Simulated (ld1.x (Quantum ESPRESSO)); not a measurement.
# Which change was made? (Np, TM)

```
Element                 : neptunium (Np)
Generator               : ld1.x (Quantum ESPRESSO) 7.5
Type                    : norm-conserving Troullier–Martins (Kleinman–Bylander form)
Functional              : PBEsol
Relativity              : scalar-relativistic
Frozen core             : [Xe] 4f14 5d10
Valence charge          : 15
Reference configuration : 5f4 6s2 6p6 6d1 7s1 7p1
Partial waves           : 6s (bound): rc 1.45 bohr; 6p (bound): rc 2.00 bohr; 5f (bound): rc 1.55 bohr; 6d (bound): rc 2.50 bohr
Local potential         : the d channel
Core correction         : none
```

Occupied shells without a wave of their own: 7p, 7s. They enter only through the test configuration that unscreens the potential.

Cutoffs, loose and tight: the cutoffs (Ry, on a coarse ladder) from which the occupation-weighted sum of valence levels, in a spherical-Bessel basis at the reference potential, stays within 10 and 1 mRy of its value at 400 Ry. They do not see the model core or the augmentation charge, which bear on the density cutoff. Test errors are all-electron minus pseudo excitation energies from the reference, over the configurations 5f4 6s2 6p6 6d1 7s2 7p0; 5f4 6s2 6p6 6d1 7s1 7p0; 5f4 6s2 6p6 6d1 7s0 7p0; 5f3 6s2 6p6 6d1 7s2 7p0; 5f4 6s2 6p6 6d0 7s2 7p1; 5f3 6s2 6p6 6d2 7s1 7p0; 5f4 6s2 6p6 6d1 7s0 7p2; variants that change the core or the reference have their own tests. The largest error is taken over the tests solved by every variant that gives reliable tests at all: 5f3 6s2 6p6 6d2 7s1 7p0; 5f4 6s2 6p6 6d0 7s2 7p1; 5f4 6s2 6p6 6d1 7s0 7p0; 5f4 6s2 6p6 6d1 7s0 7p2; 5f4 6s2 6p6 6d1 7s1 7p0; 5f4 6s2 6p6 6d1 7s2 7p0.

The base gives: outcome: generated, misses its reference levels by 0.42 eV; cutoff, loose: 100 Ry; cutoff, tight: 120 Ry; bound ghosts: none; largest test error (meV): -718.

Task: After one change the result is: outcome: generated, misses its reference levels by 8.79 eV; bound ghosts: not determined; largest test error (meV): 7 of 7 tests not solved or not reliable. Which change was it?
A. reference 5f4 6s2 6p6 6d1 7s2 7p0
B. wave 6d (bound): rc 2.50 bohr becomes 6d (bound): rc 3.64 bohr
C. local potential all-electron potential smoothed inside 1.10 bohr (lloc = -1)
D. type RRKJ; local potential the s channel; rho0 0.01

Result: C. The others give: reference 5f4 6s2 6p6 6d1 7s2 7p0 → outcome: generated, misses its reference levels by 0.39 eV; cutoff, loose: 100 Ry; cutoff, tight: 120 Ry; bound ghosts: none; largest test error (meV): -1867 | wave 6d (bound): rc 2.50 bohr becomes 6d (bound): rc 3.64 bohr → outcome: failed: the pseudo-atom did not reach self-consistency | type RRKJ; local potential the s channel; rho0 0.01 → outcome: failed: compute_phi: phi has nodes before r_c.

Timing: 5 timed runs behind this (2 unconverged or failed) lasted 0.14 to 9.4 s of wall time each (median 4.5 s), on one thread (processor not recorded).
